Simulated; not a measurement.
Calculated with an electronic-structure code (gas phase, PBE0-D4/def2-TZVP geometries, no zero-point term in ΔE). CBS: MP2 limit from def2 TZ/QZ plus the TZ coupled-cluster correction, frozen cores. DFT in def2-TZVPP. HSE06 is defined as in plane-wave codes. Each species was taken in one conformer, which may not be the lowest.

Reaction (cleavage of the P–B bond): `C#CBP` + `N[SiH2]F` → `F[SiH2]NP` + `BC#C`

`C#CBP`:

Cartesian coordinates in Å:
```
C -1.855 0.750 1.064
C -0.720 0.518 0.721
B 0.685 0.208 0.286
P 1.053 -0.352 -1.466
H -2.854 0.959 1.374
H 1.606 0.447 1.008
H -0.006 -1.245 -1.737
H 2.091 -1.285 -1.249
```

`N[SiH2]F`:

```xyz
7

N    -0.830   -0.414    0.488
Si    0.581    0.212   -0.215
F     0.346    1.019   -1.581
H    -1.470    0.167    1.004
H    -1.277   -1.244    0.137
H     1.468   -0.920   -0.562
H     1.180    1.181    0.729
```

`F[SiH2]NP`:

Z-matrix (Å, degrees):
```
Si
N 1 1.708
F 1 1.600 2 112.3
H 1 1.478 2 109.0 3 117.1
H 1 1.481 2 108.5 3 -118.2
P 2 1.716 1 127.8 3 -74.3
H 2 1.008 1 118.8 3 95.9
H 6 1.422 2 99.4 1 -49.7
H 6 1.424 2 100.9 1 44.8
```

`BC#C`:

Cartesian coordinates in Å:
```
B -0.657 0.348 0.855
C 0.213 -0.113 -0.277
C 0.914 -0.484 -1.190
H -0.210 0.412 1.960
H -1.793 0.649 0.648
H 1.532 -0.812 -1.995
```

(1) Is it downhill or uphill in electronic energy at CCSD(T)/CBS, and by how much? (An estimate is asked.)

(2) What do these levels give: PBE-D4, B97M-V, r2SCAN0-D4, HSE06-D4, PBE, r2SCANh, r2SCAN0, HSE06, CCSD/def2-SVP, HF/def2-TZVPP, CCSD/def2-TZVPP, MP2/CBS(def2)? (Best estimate.)

Largest T1 diagnostic among the species: 0.017.

Answers

(1) The program gave: Uphill: ΔE = +53.8 kJ/mol.

(2) Computed: PBE-D4 67.3, B97M-V 64.6, r2SCAN0-D4 59.9, HSE06-D4 62.4, PBE 69.0, r2SCANh 62.9, r2SCAN0 60.4, HSE06 63.8, CCSD/def2-SVP 57.3, HF/def2-TZVPP 33.9, CCSD/def2-TZVPP 50.3, MP2/CBS(def2) 54.5 kJ/mol.

In def2-TZVPP, CCSD(T) changes the Hartree–Fock value by +19.7 kJ/mol (the triples alone add +3.4 kJ/mol) and MP2 changes it by +20.4 kJ/mol. From BLYP to BHLYP (50 % exact exchange), in def2-TZVPP and without D4, ΔE moves by −10.6 kJ/mol. At CCSD(T), def2-SVP lies +6.2 kJ/mol from the extrapolated value and def2-TZVPP −0.2 kJ/mol.

Wall-clock times of runs on species here (6 to 9 atoms): CCSD(T)/def2-SVP single point (4 runs), 0.85 to 3.5 s each; PBE0-D4/def2-TZVPP single point (4 runs), 1.4 to 4 s each; PBE-D4/def2-TZVPP single point (4 runs), 1.7 to 12 s each; B97M-V/def2-TZVPP single point (4 runs), 5.5 to 14 s each; PBE0-D4/def2-TZVP relaxation (4 runs), 12 to 43 s each; PBE0-D4/def2-TZVP vibrational analysis (3 runs), 43 s to 2.3 min each. They ran on 2 threads of Arm Neoverse V1 (where recorded). Some hosts were shared, so the times are rough. The program was a development build.
